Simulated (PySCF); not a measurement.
# One molecule, a ladder of functionals, a line

Molecule: SMILES N[SiH2][O][GeH3], GeH$_{7}$NOSi.

Bonds (- single, = double, # triple, : aromatic): N1-Si2 1.721 Å, Si2-O3 1.663 Å, O3-Ge4 1.778 Å. N1 carries H5, H6; Si2 carries H7, H8; Ge4 carries H9, H10, H11.

GIAO shieldings (ppm, equivalent atoms averaged) in PySCF 2.14.0 with density-fitted response routines on the PBE0-D3(BJ)/def2-SVP geometry, basis pcSseg-2, gas phase, non-relativistic:

| functional | exact exchange (%) | σ(N1) | σ(Si2) | σ(O3) | σ(Ge4) |
| --- | --- | --- | --- | --- | --- |
| BLYP | 0 | 218.7 | 354.8 | 263.8 | 1359.7 |
| BP86 | 0 | 221.1 | 360.6 | 269.1 | 1367.2 |
| PBE | 0 | 221.3 | 360.6 | 269.1 | 1378.4 |
| PBE0 | 25 | 228.1 | 376.9 | 285.3 | 1437.8 |
| mPW1PW91 | 25 | 227.5 | 376.5 | 284.9 | 1431.7 |
| BHandHLYP | 50 | 231.0 | 387.3 | 294.1 | 1479.9 |
| HF | 100 | 240.5 | 425.2 | 315.6 | 1600.1 |

(1) Fit each shielding as a line in the percentage of exact exchange.

(2) What does the line predict for B3LYP (20 %), and what does the run give?

## Answers

(1) σ(N1) = 221.2 + 0.20 x (rms 1.3 ppm); σ(Si2) = 358.8 + 0.65 x (rms 2.6 ppm); σ(O3) = 269.3 + 0.48 x (rms 3.0 ppm); σ(Ge4) = 1370.8 + 2.30 x (rms 6.9 ppm). The functionals also differ in their semilocal parts, which the line can't hold; Hartree–Fock has no correlation at all.

(2) σ(N1): 225.2 predicted, 224.3 computed; σ(Si2): 371.8 predicted, 367.3 computed; σ(O3): 278.9 predicted, 277.7 computed; σ(Ge4): 1416.8 predicted, 1407.0 computed ppm.

Cost: 8 timed runs behind this (inputs of 11 atoms) took 21 to 46 s of wall time each (median 43 s), on one thread of Arm Neoverse V1 or Intel Xeon Platinum 8259CL. For example: HF/pcSseg-2 NMR shielding, 21 s; B3LYP/pcSseg-2 NMR shielding, 32 s; BP86/pcSseg-2 NMR shielding, 43 s; PBE/pcSseg-2 NMR shielding, 44 s; mPW1PW91/pcSseg-2 NMR shielding, 45 s; BHandHLYP/pcSseg-2 NMR shielding, 46 s. Each time covers all that its run computed. The hosts were shared with other jobs, which can slow a run.
